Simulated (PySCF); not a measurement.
**Optical rotation: `C1=NC[C@H]2C[C@@H]1CS2`, C$_{6}$H$_{9}$NS**

Molfile (atoms numbered from 1):
```
C6H9NS
     RDKit          3D

 17 18  0  0  0  0  0  0  0  0999 V2000
   -0.0049    1.5085   -0.4232 C   0  0  0  0  0  0  0  0  0  0  0  0
   -1.1028    1.4939    0.1823 N   0  0  0  0  0  0  0  0  0  0  0  0
   -1.6507    0.2631    0.6740 C   0  0  0  0  0  0  0  0  0  0  0  0
   -0.7525   -0.9632    0.4797 C   0  0  1  0  0  0  0  0  0  0  0  0
   -0.0914   -0.8969   -0.8870 C   0  0  0  0  0  0  0  0  0  0  0  0
    0.8473    0.2988   -0.7346 C   0  0  2  0  0  0  0  0  0  0  0  0
    1.7322   -0.0217    0.4690 C   0  0  0  0  0  0  0  0  0  0  0  0
    0.6574   -0.9174    1.6545 S   0  0  0  0  0  0  0  0  0  0  0  0
    0.3642    2.4752   -0.7458 H   0  0  0  0  0  0  0  0  0  0  0  0
   -1.8640    0.4126    1.7369 H   0  0  0  0  0  0  0  0  0  0  0  0
   -2.6125    0.1171    0.1680 H   0  0  0  0  0  0  0  0  0  0  0  0
   -1.3035   -1.8851    0.6639 H   0  0  0  0  0  0  0  0  0  0  0  0
    0.4653   -1.8103   -1.1037 H   0  0  0  0  0  0  0  0  0  0  0  0
   -0.8293   -0.7326   -1.6746 H   0  0  0  0  0  0  0  0  0  0  0  0
    1.4568    0.4781   -1.6240 H   0  0  0  0  0  0  0  0  0  0  0  0
    2.1223    0.8712    0.9559 H   0  0  0  0  0  0  0  0  0  0  0  0
    2.5591   -0.6794    0.1988 H   0  0  0  0  0  0  0  0  0  0  0  0
  1  2  2  0
  2  3  1  0
  3  4  1  0
  4  5  1  0
  5  6  1  0
  6  7  1  0
  7  8  1  0
  6  1  1  0
  8  4  1  0
  1  9  1  0
  3 10  1  0
  3 11  1  0
  4 12  1  6
  5 13  1  0
  5 14  1  0
  6 15  1  6
  7 16  1  0
  7 17  1  0
M  END
```

Theory: PySCF, TDDFT B3LYP/def2-SVPD circular dichroism and optical rotation, one conformer, gas phase. Geometry: GFN2-xTB.

States above about 6.1 eV lie in this functional's continuum (it starts at minus the energy of the highest occupied orbital, well below the true ionisation energy for most functionals) and depend on the basis.

Stereocentres: C4 R, C6 S.

Task: What is the specific rotation at 633, 589.3, 546, 436, 405, 365, 355 nm?

Result: [α] in deg dm⁻¹ (g/mL)⁻¹:
```csv
λ (nm),origin-invariant length gauge,modified velocity gauge,length gauge (centre of mass),isotropic polarisability (au)
633,-109.2,-114.3,-109.1,91.8
589.3,-129.7,-135.9,-129.6,92.1
546,-156.8,-164.7,-156.6,92.6
436,-292.5,-310.8,-292.0,94.4
405,-371.7,-397.8,-371.0,95.3
365,-552.2,-600.0,-550.8,96.8
355,-624.5,-682.4,-622.9,97.3
```

Task: And for the mirror image at 589.3 nm?

Result: +129.7 deg dm⁻¹ (g/mL)⁻¹ (origin-invariant length gauge): the same size and the opposite sign.

Task: What is the molar rotation [Φ] = [α]·M/100 of the geometry above at 589.3 nm?

Result: With M = 127.20 g/mol, -164.9 deg cm² dmol⁻¹ (origin-invariant length gauge).

The first excitation lies at 4.58 eV (271 nm) with R = -8.2 × 10⁻⁴⁰ esu² cm² (velocity form).

Run time: the PySCF run behind this (17 atoms in its input) took 1.8 min of wall time on one thread of Arm Neoverse V2, with a peak memory of 1 GiB. The host was shared with other jobs, which can slow a run.
